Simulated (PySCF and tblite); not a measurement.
The numbers below are computed, except where a source is named.
C₅H₄O₃, numbered as in [O:1]=[C:2]([OH:3])[c:4]1[cH:5][cH:6][cH:7][o:8]1.

The ensemble was built from 90 distance-geometry starts (ETKDG and KDG, MMFF94s, GFN2-xTB) and rests on PBE0-D3(BJ)/def2-SVP geometries. Energies: CAM-B3LYP-D3(BJ)/def2-TZVP (IEF-PCM, chloroform), with GFN2-xTB thermal terms (modes under about 100 cm⁻¹ blended into free rotors). Symmetry numbers and mirror images are counted. Conformers within 3 kcal/mol (GFN2-xTB free energy) were kept, 8 at most. GIAO shieldings: wB97X-D/pcSseg-1 (IEF-PCM, chloroform). Shifts are against TMS (¹H), TMS (¹³C) at the same level. Run with PySCF (density fitting) and tblite.

Torsions listed: O1–C2–O3–H3, O3–C2–C4–O8.

```json
{"conformer": "1", "shape": "0°, 180°", "symmetry": "Cs", "E(GFN2) kcal/mol": "0.45", "E(DFT) kcal/mol": "0.00"}
{"conformer": "2", "shape": "0°, 0°", "symmetry": "Cs", "E(GFN2) kcal/mol": "0.00", "E(DFT) kcal/mol": "0.10"}
```

Question: How much do the weights at 298.15 K and the averaged shift of H5 depend on how the conformers are weighted?

Answer: 
```csv
weighting,1 (%),2 (%),δ (ppm),rms dipole (D)
"DFT energy with thermal terms, symmetry and mirror images (full scheme)",54,46,7.71,3.11
DFT energy with symmetry and mirror images,54,46,7.71,3.11
bare DFT energy,54,46,7.71,3.11
GFN2-xTB energy with symmetry and mirror images,32,68,7.74,2.91
GFN2-xTB free energy,32,68,7.75,2.91
leading conformer alone,100,0,7.63,3.49
equal weights,50,50,7.71,3.08
```

The largest departure from the full scheme, 0.08 ppm, comes with: leading conformer alone.

Run time: the calculation behind this (12 atoms in its input) needed 1.7 min of wall time on one thread of Arm Neoverse V1. The host was shared, so the time is rough.
